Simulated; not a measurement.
SiMe4 (C4H12Si), 17 atoms. Hardware: 4 threads of Arm Neoverse V2 on a shared host.

Correlated methods freeze 9 core orbitals.

**Question.** How many basis functions does each of these runs have, and roughly what does it cost? CCSD(T)/def2-SVP, charge 0 singlet, energy, from earlier orbitals; r2SCAN-D4/def2-SVP, charge 0 singlet, relaxation, 4 steps; B3LYP-D4/def2-TZVP, charge 0 singlet, energy, from earlier orbitals; MP2/def2-TZVP, charge 0 singlet, energy, from earlier orbitals; PBE-D4/def2-TZVP, charge 0 singlet, energy and forces, from earlier orbitals; PBE0-D4/def2-SVP, charge 0 singlet, energy, from earlier orbitals; PBE-D4/def2-SVP, charge 0 singlet, energy, from earlier orbitals; CAM-B3LYP-D4/def2-TZVP, charge 0 singlet, energy, from earlier orbitals; r2SCAN-D4/def2-TZVP, charge 0 singlet, energy, from earlier orbitals; HF/STO-3G, charge 0 singlet, energy; PBE0-D4/def2-TZVP, charge 0 singlet, energy, from earlier orbitals; HF/def2-TZVP, charge 0 singlet, energy, from earlier orbitals.

**Answer.** Other jobs shared the machine, so times can vary by a factor of up to 3. A dash marks memory too small to be measured apart from the calling script's.

```csv
run,functions,fitting or Cholesky vectors,wall time,peak host memory (GiB)
"HF/STO-3G, charge 0 singlet, energy",41,542,0.15 s,–
"PBE-D4/def2-SVP, charge 0 singlet, energy, from earlier orbitals",134,1524,1.1 s,–
"HF/def2-TZVP, charge 0 singlet, energy, from earlier orbitals",233,1768,1.2 s,0.59
"PBE0-D4/def2-SVP, charge 0 singlet, energy, from earlier orbitals",134,1524,1.3 s,–
"MP2/def2-TZVP, charge 0 singlet, energy, from earlier orbitals",233,1634,2.1 s,0.58
"PBE-D4/def2-TZVP, charge 0 singlet, energy and forces, from earlier orbitals",233,1500,2.4 s,–
"B3LYP-D4/def2-TZVP, charge 0 singlet, energy, from earlier orbitals",233,1509,2.5 s,0.6
"CAM-B3LYP-D4/def2-TZVP, charge 0 singlet, energy, from earlier orbitals",233,1509,2.7 s,0.69
"PBE0-D4/def2-TZVP, charge 0 singlet, energy, from earlier orbitals",233,1516,2.9 s,0.6
"r2SCAN-D4/def2-TZVP, charge 0 singlet, energy, from earlier orbitals",233,1500,3.5 s,–
"r2SCAN-D4/def2-SVP, charge 0 singlet, relaxation, 4 steps",134,1524,6.5 s,–
"CCSD(T)/def2-SVP, charge 0 singlet, energy, from earlier orbitals",134,1390,13 s,0.94
```
